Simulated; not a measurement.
Neutral curium inside a hard spherical wall (all orbitals vanish at R), configuration held at [Rn] 5f7 6d1 7s2 and not refilled when levels cross. Method: scalar-relativistic Kohn-Sham, LDA (Slater exchange, Perdew-Wang correlation), spin-polarised, spherical densities, finite nucleus; open shells are filled with parallel spins first (spin-orbit coupling, left out, can overturn this in heavy ions); Fermi nuclear charge, rms radius 5.8153 fm; computed with a radial shooting solver on a logarithmic mesh with Libxc functionals. Eigenvalues in eV for spin up, with the zero of energy where the potential of the charges vanishes at infinity; a dash marks a level that is unbound or too diffuse for the functional's potential to be trusted. A positive occupied level is held by the wall or, in an anion where self-interaction has pushed it up, behind a barrier. The pressure on the wall is -dE/dV.

| R (bohr) | E (hartree) | kinetic (hartree) | e(6p) | e(5f) | e(7s) | e(6d) | e(7p, empty) | e(7d, empty) | pressure (GPa) |
|---|---|---|---|---|---|---|---|---|---|
| free | -31184.3269 | 37302.104 | -27.099 | -8.218 | -4.951 | -2.606 | -1.279 | - | 0 |
| 20 | -31184.3269 | 37302.104 | -27.099 | -8.218 | -4.951 | -2.606 | -1.279 | 0.723 | < 0.0001 |
| 15 | -31184.3269 | 37302.104 | -27.098 | -8.217 | -4.950 | -2.604 | -1.268 | 1.173 | 0.000100 |
| 12 | -31184.3267 | 37302.106 | -27.077 | -8.196 | -4.935 | -2.586 | -1.200 | 1.895 | 0.00360 |
| 10 | -31184.3252 | 37302.121 | -26.981 | -8.099 | -4.861 | -2.501 | -0.981 | 3.016 | 0.0414 |
| 8 | -31184.3135 | 37302.208 | -26.548 | -7.657 | -4.486 | -2.105 | -0.144 | 5.699 | 0.497 |
| 6 | -31184.2239 | 37302.699 | -24.954 | -6.001 | -2.643 | -0.488 | 3.317 | 13.490 | 6.93 |
| 5 | -31184.0278 | 37303.604 | -23.064 | -3.957 | 0.453 | 1.760 | 8.619 | 23.193 | 31.0 |
| 3.5 | -31182.3670 | 37310.828 | -14.874 | 5.318 | 19.920 | 13.324 | 37.762 | 66.210 | 547 |
| 2.5 | -31173.8209 | 37344.691 | 11.309 | 31.232 | 90.639 | 51.270 | 127.91 | 178.65 | 7570 |
| 1.5 | -31078.2165 | 37665.252 | 225.27 | 167.36 | 568.53 | 323.16 | 668.87 | 773.47 | 314000 |

Timing: 11 timed runs behind this took 0.26 to 0.29 s of wall time each (median 0.27 s), on one thread (processor not recorded).
